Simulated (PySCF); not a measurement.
**Dipole moment and polarisability of RuCp(CO)2(CN)**

RuCp(CO)2(CN), C₈H₅NO₂Ru (singlet state).
Geometry (PBE0-D3(BJ)/def2-SVP, Å), atoms numbered from 1 in this order:
```xyz
17
C8H5NO2Ru angstrom
Ru     0.103    0.038   -0.606
C      0.600   -0.892    1.376
C     -0.816   -0.857    1.250
C     -1.230    0.498    1.146
C     -0.054    1.320    1.232
C      1.069    0.467    1.374
H      1.211   -1.786    1.485
H     -1.468   -1.727    1.182
H     -2.256    0.848    1.048
H     -0.032    2.409    1.207
H      2.105    0.786    1.475
C      1.653   -0.277   -1.599
O      2.617   -0.472   -2.180
C     -0.503    1.272   -1.871
O     -0.884    2.046   -2.621
C     -0.796   -1.403   -1.647
N     -1.346   -2.270   -2.194
```

Level: PBE0/def2-SVPD (PySCF), static field, nuclei fixed, core orbitals frozen in the response. The polarisability tensor in these axes (au):

```
x   117.69  -1.05  -1.59
y    -1.05 117.42   1.99
z    -1.59   1.99 141.77
```

Problem. Give the principal values, the mean and the anisotropy Δα = √{½[(α1 − α2)² + (α2 − α3)² + (α1 − α3)²]}.

Solution. Principal values 116.48, 118.35 and 142.05 au; mean 125.63 au = 18.62 Å³ = 20.71 × 10⁻⁴⁰ C²·m²/J; Δα = 24.68 au (20 % of the mean).

Problem. What is the dipole moment, and where does it point?

Solution. (2.04, 3.95, 6.15) D, 7.59 D in size, pointing from the negative to the positive side. Measured along this direction, the outermost atoms are N17 at the negative end and H10 and H11 at the positive end.

Problem. Directions of the eigenvectors, and the extent of the frame along each?

Solution. Largest value along (-0.07, 0.08, 0.99), where the nuclei span 3.79 Å; middle along (0.76, -0.64, 0.11), 4.47 Å; least along (0.64, 0.77, -0.02), 4.48 Å. 

Problem. Estimate the molar refractivity from the static electronic polarisability.

Solution. Lorentz–Lorenz: R = (4π/3)N_A α = 2.5225 cm³/(mol·Å³) × 18.62 Å³ = 47.0 cm³/mol, in the limit of long wavelengths.

Problem. How large is μ²/3kT at 298 K beside α?

Solution. In Gaussian units μ²/3kT = 466.58 Å³ against 18.62 Å³, a ratio of 25.06; the Debye molar polarisation (4π/3)N_A(α + μ²/3kT) is 1223.9 cm³/mol, leaving out the vibrational part.

Problem. Refractivity n − 1 of an ideal gas of it at 500 K and 1 atm, from the electronic α?

Solution. N = p/kT = 1.4678 × 10¹⁹ cm⁻³, so n − 1 = 2π × N × 18.62 × 10⁻²⁴ cm³ = 1717 × 10⁻⁶ at long wavelengths, for an ideal gas.

Geometry: PBE0-D3(BJ)/def2-SVP; no solvent, vibrations or thermal averaging. Atoms past krypton carry effective core potentials; spin–orbit coupling is left out.

Run time: the TDDFT PBE0/def2-SVPD run behind this (17 atoms in its input) needed 6.4 min of wall time on one thread of Intel Xeon at 2.5 GHz, with a peak memory of 1.5 GiB. The host was shared with other jobs.
